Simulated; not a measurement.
Results of a calculation; reference values are marked as such.
Q: The mean radii <r> (bohr) of the occupied orbitals of an atom or ion are listed with their occupations. Code: a radial shooting solver on a logarithmic mesh with Libxc functionals. Model: Dirac Kohn-Sham, BLYP, spin-unpolarised, spherical densities, point nucleus.

orbital  occ.      <r>
1s1/2       2  0.01342
2s1/2       2  0.05554
2p1/2       2  0.04492
2p3/2       4  0.05530
3s1/2       2   0.1446
3p1/2       2   0.1358
3p3/2       4   0.1544
3d3/2       4   0.1330
3d5/2       6   0.1385
4s1/2       2   0.3132
4p1/2       2   0.3112
4p3/2       4   0.3473
4d3/2       4   0.3427
4d5/2       6   0.3533
4f5/2       6   0.3387
4f7/2       8   0.3437
5s1/2       2   0.6252
5p1/2       2   0.6421
5p3/2       4   0.7020
5d3/2       2   0.7430

Name the element and its charge. Open shells, if any, fill j = l - 1/2 first.

A: Z = 93, neptunium, charge +23: Np23+ in [Xe] 4f14 5d2. The 1s radius gives Z: for a bare nucleus <r> = (2 gamma + 1)/(2Z) with gamma = sqrt(1 - (Z/c)^2), 0.01327 bohr for Z = 93, and screening makes it slightly larger (0.01342 here). The occupations add up to 70, and the charge is Z minus that.

The run behind this took 0.22 s of wall time on one thread (processor not recorded).
